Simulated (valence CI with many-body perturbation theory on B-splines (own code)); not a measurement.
At XII: what each term of the Hamiltonian does

Calculated by valence CI with perturbative core correlation (CI+MBPT): six valence electrons over a frozen Dirac-Fock core [Xe] 4f14, radial functions for each j: 7 s, 7 p, 8 d, 6 f, 4 g, 1 h, with the one-electron correlation potential Σ1, the two-electron term Σ2, the three-electron term Σ3, Breit, model QED; selected CI, second order for the rest, scaled by the run's own slope (own B-spline code, finite nucleus).

No measured levels were compared; by estimate terms of the open shell hold to 2 to 4 % of their energy, and close levels can change places. Core correlation moves these levels by up to 2300 cm⁻¹, and in measured spectra 5 to 20 % of such shifts remained as error; rates that hang on mixing are uncertain with them. Not all symmetries were solved, so the list stops early. Among the levels kept, up to 880 cm⁻¹ of a level comes from second order outside the variational space, and about a tenth of that is noise between levels of different J, which matters for small intervals. Only levels of the ground parity were solved; by the run's estimate the other parity begins above the list, which can be wrong where configurations are misplaced.

Each rung adds one term. CI alone is the Dirac-Coulomb CI over the frozen core; QED comes last and gives the full result, which names the levels. Energies are above (5d3/2^4 5d5/2^2) J=4 on the same rung, in cm⁻¹.

Levels are named by their leading jj configuration (3d3/2^4 stands for four electrons in 3d with j = 3/2), which in mixed levels can hold well under half, so a name can repeat and another be missing.

```json
{"Level": "(5d3/2^4 5d5/2^2) J=2", "CI alone": "9554", "Σ1": "+6.5", "Σ2": "+426", "Σ3": "-460", "Breit": "+64", "QED": "-3.8", "Full": "9588"}
{"Level": "(5d3/2^4 5d5/2^2) J=0", "CI alone": "23872", "Σ1": "+342", "Σ2": "+1708", "Σ3": "-349", "Breit": "-51", "QED": "+26", "Full": "25547"}
{"Level": "(5d3/2^3 5d5/2^3) J=3", "CI alone": "25575", "Σ1": "+955", "Σ2": "+964", "Σ3": "+118", "Breit": "-540", "QED": "+91", "Full": "27164"}
{"Level": "(5d3/2^3 5d5/2^3) J=1", "CI alone": "31173", "Σ1": "+981", "Σ2": "+1437", "Σ3": "-92", "Breit": "-468", "QED": "+90", "Full": "33122"}
{"Level": "(5d3/2^3 5d5/2^3) J=4", "CI alone": "34028", "Σ1": "+774", "Σ2": "+126", "Σ3": "-227", "Breit": "-440", "QED": "+72", "Full": "34333"}
```

The middle columns are the shifts that each term adds.

(1) How does the ionisation energy move along the ladder, and which term matters most?

Answers

(1) CI alone 210.34, + Σ1 212.03, + Σ2 213.96, + Σ3 214.06, + Breit 214.03, + QED 214.05 eV. The largest step is Σ2, 1.93 eV. NIST lists 212 ± 2.5 eV (theoretical).

Cost: the calculation behind this needed 38 min of wall time on one thread of Intel Xeon at 2.3 GHz. The host was shared, so the time is rough.
